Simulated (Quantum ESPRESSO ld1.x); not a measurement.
Md12+, configuration [Hg] 5f7 6p2 (the NIST ground configuration). All-electron calculation, Dirac Kohn-Sham, relativistic LDA (MacDonald-Vosko exchange, VWN5 correlation), spin-unpolarised, spherical densities, point nucleus; open shells fill j = l - 1/2 first. Program: ld1.x of Quantum ESPRESSO 7.5.

Unscreened Slater integrals over Kohn-Sham orbitals (eV). Large and small components are both included. Empty in this configuration: 6p3/2.

integral          value
F0(5f7/2,5f7/2)  27.901
F2(5f7/2,5f7/2)  14.409
F4(5f7/2,5f7/2)  9.6455
F6(5f7/2,5f7/2)  7.1774
F0(5f7/2,5f5/2)  28.121
F2(5f7/2,5f5/2)  14.509
F4(5f7/2,5f5/2)  9.7105
G2(5f7/2,5f5/2)  14.480
G4(5f7/2,5f5/2)  9.6940
G6(5f7/2,5f5/2)  7.2135
F0(5f7/2,6p1/2)  23.180
G4(5f7/2,6p1/2)  5.1850
F0(5f7/2,6s1/2)  24.123
G3(5f7/2,6s1/2)  6.7237
F0(5f7/2,6p3/2)  21.332
F2(5f7/2,6p3/2)  9.1746
G2(5f7/2,6p3/2)  4.4655
G4(5f7/2,6p3/2)  3.6466
F0(5f5/2,5f5/2)  28.347
F2(5f5/2,5f5/2)  14.621
F4(5f5/2,5f5/2)  9.7853
F0(5f5/2,6p1/2)  23.285
G2(5f5/2,6p1/2)  6.5036
F0(5f5/2,6s1/2)  24.243
G3(5f5/2,6s1/2)  6.5449
F0(5f5/2,6p3/2)  21.413
F2(5f5/2,6p3/2)  9.0881
G2(5f5/2,6p3/2)  4.2848
G4(5f5/2,6p3/2)  3.5241
F0(6p1/2,6p1/2)  20.818
F0(6p1/2,6s1/2)  21.402
G1(6p1/2,6s1/2)  14.932
F0(6p1/2,6p3/2)  19.570
G2(6p1/2,6p3/2)  9.9322
F0(6s1/2,6s1/2)  22.062
F0(6s1/2,6p3/2)  20.012
G1(6s1/2,6p3/2)  11.889
F0(6p3/2,6p3/2)  18.609
F2(6p3/2,6p3/2)  10.297

Time and hardware: the run behind this took 0.97 s on one thread of Intel Xeon at 2.6 GHz. The host was shared with other jobs, which can slow a run.
